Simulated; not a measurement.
Au(CO)(SeMe) (C2H3AuOSe). Total charge 0; singlet. Geometry PBE-D4/def2-SVP, basis def2-TZVP.

| atom | x (Å) | y (Å) | z (Å) |
| --- | --- | --- | --- |
| Au1 | 1.473 | -0.329 | 0.351 |
| C2 | 2.504 | -0.537 | 1.975 |
| O3 | 3.095 | -0.653 | 2.957 |
| Se4 | 0.232 | -0.076 | -1.692 |
| C5 | -1.570 | 0.340 | -0.977 |
| H6 | -1.953 | -0.492 | -0.360 |
| H7 | -2.224 | 0.470 | -1.861 |
| H8 | -1.557 | 1.277 | -0.393 |

| run | HOMO (eV) | LUMO (eV) |
| --- | --- | --- |
| A | -6.05 | -2.36 |
| B | -8.12 | -0.35 |
| C | -8.42 | -0.27 |
| D | -5.39 | -3.44 |
| E | -6.19 | -2.28 |
| F | -5.18 | -3.18 |

In the def2 sets Au takes a core potential; there is no spin–orbit coupling. LC-ωPBE has ω = 0.4 bohr⁻¹.

Task: The runs used LC-ωPBE, LDA (SPW92), PBE, PBE0, r2SCAN0, ωB97X-V. Estimate which is which.

Result: A PBE0 (25 % exact exchange); B ωB97X-V (range-separated); C LC-ωPBE (range-separated); D LDA (SPW92) (0 % exact exchange); E r2SCAN0 (25 % exact exchange); F PBE (0 % exact exchange). Exact exchange lowers occupied and raises empty levels; among semilocal functionals meta-GGAs tend to open the gap a little, and such runs are hard to tell apart. The gap grows from 1.95 eV (LDA (SPW92)) to 8.14 eV (LC-ωPBE).

Cost: 6 timed runs behind this (inputs of 8 atoms) needed 2.2 to 17 s of wall time each (median 6 s), on 2 threads of Arm Neoverse V1. Of these: PBE-D4/def2-TZVP single point, 4.7 s; LC-wPBE/def2-TZVP single point, 5.5 s; wB97X-V/def2-TZVP single point, 17 s. This isn't a like-for-like benchmark. The hosts were shared with other jobs. The program was a development build.
